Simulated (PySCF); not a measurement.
This PySCF input asks for the NMR shieldings of SMILES CCOBC#CCBr, C$_{5}$H$_{8}$BBrO; the geometry comes from GFN2-xTB.

```python
import basis_set_exchange as bse
import numpy as np
from pyscf import gto, dft
from pyscf.prop import nmr

atoms = """
C    -3.071000   -0.511303    0.628807
C    -1.586423   -0.275656    0.387240
O    -1.280057    1.079941    0.640533
B    -0.061212    1.602412    0.610093
C     1.198000    0.797421    0.292052
C     2.170807    0.131009    0.032989
C     3.366503   -0.600939   -0.270887
Br    4.956174    0.588304   -0.343145
H    -3.318593   -1.551497    0.435844
H    -3.323511   -0.270645    1.658196
H    -3.660731    0.122068   -0.028810
H    -1.326683   -0.517240   -0.651279
H    -0.984783   -0.918288    1.042601
H     0.015544    2.749425    0.843255
H     3.309359   -1.074186   -1.251920
H     3.589009   -1.341883    0.497986
"""
names = dict.fromkeys(["C", "O", "B", "Br", "H"], "pcSseg-1")
basis = {el: gto.basis.parse(bse.get_basis(n, elements=[el], fmt="nwchem")) for el, n in names.items()}
mol = gto.M(atom=atoms, basis=basis, charge=0, verbose=0)
mf = dft.RKS(mol, xc="PBE0")
mf.grids.level = 2
mf.grids.alignment = dft.numint.BLKSIZE   # the property module wants whole blocks of grid points
mf.conv_tol = 1e-9
mf.kernel()

calc = nmr.RKS(mf)   # GIAO
C = mf.mo_coeff
Co = C[:, mf.mo_occ > 0]
resp = mf.gen_response(singlet=True, hermi=2)
def vind(x):   # induced exchange potential for any number of trial vectors
    d = np.einsum("pi,xij,qj->xpq", C, 2 * x.reshape(-1, C.shape[1], Co.shape[1]), Co, optimize=True)
    return np.einsum("xpq,pi,qj->xij", resp(d - d.transpose(0, 2, 1)), C, Co, optimize=True).ravel()
mo1, _ = nmr.rhf.solve_mo1(calc, with_cphf=vind)
sigma = calc.kernel(mo1)
for i, s in enumerate(sigma):   # ppm
    w = np.linalg.eigvalsh((s + s.T) / 2)
    print("%2d %-2s iso %8.1f  s11 %8.1f  s22 %8.1f  s33 %8.1f" % (i, mol.atom_pure_symbol(i), w.mean(), *w))
```

Task: What are the results?

Result: 
```
 0 C  iso    168.0  s11    151.4  s22    167.5  s33    185.1
 1 C  iso    120.1  s11     88.4  s22    108.9  s33    163.1
 2 O  iso    125.4  s11    -66.4  s22    117.2  s33    325.4
 3 B  iso     67.3  s11     47.5  s22     50.3  s33    104.2
 4 C  iso     84.5  s11      3.5  s22     10.2  s33    239.8
 5 C  iso     70.7  s11    -11.7  s22     -7.2  s33    231.0
 6 C  iso    155.2  s11    132.5  s22    154.6  s33    178.6
 7 Br iso   2069.9  s11   1328.7  s22   1823.8  s33   3057.2
 8 H  iso     30.7  s11     26.7  s22     28.2  s33     37.2
 9 H  iso     30.1  s11     26.4  s22     28.2  s33     35.8
10 H  iso     30.1  s11     26.4  s22     28.1  s33     35.8
11 H  iso     27.5  s11     22.8  s22     29.2  s33     30.5
12 H  iso     27.5  s11     22.6  s22     29.4  s33     30.4
13 H  iso     26.9  s11     24.2  s22     27.3  s33     29.2
14 H  iso     27.4  s11     20.3  s22     27.1  s33     34.9
15 H  iso     27.4  s11     20.3  s22     27.1  s33     34.8
```

These numbers come from an equivalent density-fitted implementation of the same equations, which agrees with the script to about 0.01 ppm for H and up to a few tenths of a ppm for heavy atoms, so last digits may differ.

Relativistic effects, spin–orbit coupling among them, are left out; they matter for Br and for the light atoms bonded to it.

Size and cost of the density-fitted run: 200 basis functions, 43 s wall time on 1 thread of an Arm Neoverse V2, shared host; peak memory 1 GiB.
